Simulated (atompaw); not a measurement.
**PBE PAW (atompaw) dataset for Lu (Z = 71), scalar-relativistic all-electron reference.**

lutetium, PAW, made with atompaw 4.2.0.5 (PBE, scalar-relativistic). Core [Xe] 4f14, reference 5d1 6s2 6p0. Waves: 6s (bound): rc 3.00 bohr; 6s channel at 0.35 Ry: rc 3.00 bohr; 6p (bound, empty): rc 3.00 bohr; 6p channel at 1.75 Ry: rc 3.00 bohr; 5d (bound): rc 3.00 bohr; 5d channel at 3.45 Ry: rc 3.00 bohr. Local part: vpsmatchnc scheme with l = 3 at 0 Ry, radius 2.00 bohr. Core correction: smooth core density matched at 1.80 bohr. Augmentation charge: sinc compensation charge, radius 2.15 bohr; PAW radius 3.00 bohr; waves and projectors: custom polynom vanderbiltortho.

All-electron outer shells of the reference configuration (PBE, scalar-relativistic, ld1.x):

| shell | level (eV) | outermost node (bohr) | outermost maximum (bohr) |
| --- | --- | --- | --- |
| 5p | -31.66 | 0.61 | 1.19 |
| 4f | -9.62 | – | 0.47 |
| 6s | -4.66 | 1.41 | 3.08 |
| 5d | -1.75 | 0.68 | 1.84 |
| 6p | -1.34 | 1.73 | 4.26 |

(1) Does the generator finish with these settings?

Results:

(1) No. atompaw 4.2.0.5 stopped with "atompaw: The overlap operator has at least one negative eigenvalue!": the overlap operator built from these waves and projectors is not positive definite.

Timing: the atompaw run behind this lasted 10 s of wall time on one thread (processor not recorded).
